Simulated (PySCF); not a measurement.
C₂H₁₀Al₂O₄, singlet, geometry from GFN2-xTB (such geometries of metal compounds can be far from the true shape).

The PySCF input:
```python
from pyscf import gto, scf, dft

mol = gto.M(
    atom='''
Al    1.27861664   -0.10478913   -0.00879224
Al   -1.27847983    0.10484609    0.02037651
C    -0.03670196    1.75562341   -0.31964601
H     0.98916116    1.90607584    0.06485734
H    -0.64017985    2.51850419    0.18371512
H    -0.01312590    2.02294181   -1.37683142
O     1.80905857   -0.01905133    1.54985466
H     2.01234836   -0.03476708    2.47020330
O     2.29792983    0.02830284   -1.29494058
H     2.83484455    0.05258999   -2.06927220
C     0.02934674   -1.75868539   -0.30314788
H    -0.98713227   -1.90523122    0.10693582
H     0.64463238   -2.51665061    0.19329687
H    -0.01915844   -2.03638178   -1.35680243
O    -1.77195451    0.03449775    1.59188330
H    -1.95345427    0.05928468    2.51657720
O    -2.32786724   -0.04076578   -1.23997014
H    -2.88291617   -0.07260220   -2.00112969
''',
    basis='sto-3g',
    verbose=4,
)

mf = dft.RKS(mol)
mf.xc = 'revpbe'
mf.grids.atom_grid = (99, 590)
mf.grids.prune = None
mf.kernel()
```

Q: What number of basis functions does REVPBE/STO-3G in PySCF give?

A: 58

Q: Predict the Mulliken (on the basis functions themselves) charges in atom order from REVPBE/STO-3G.

A: Al1 0.96, Al2 0.96, C3 -0.47, H4 0.05, H5 0.07, H6 0.06, O7 -0.53, H8 0.19, O9 -0.53, H10 0.19, C11 -0.47, H12 0.05, H13 0.07, H14 0.06, O15 -0.53, H16 0.19, O17 -0.53, H18 0.19

Q: Predict the HOMO-LUMO gap from REVPBE/STO-3G.

A: 5.23 eV
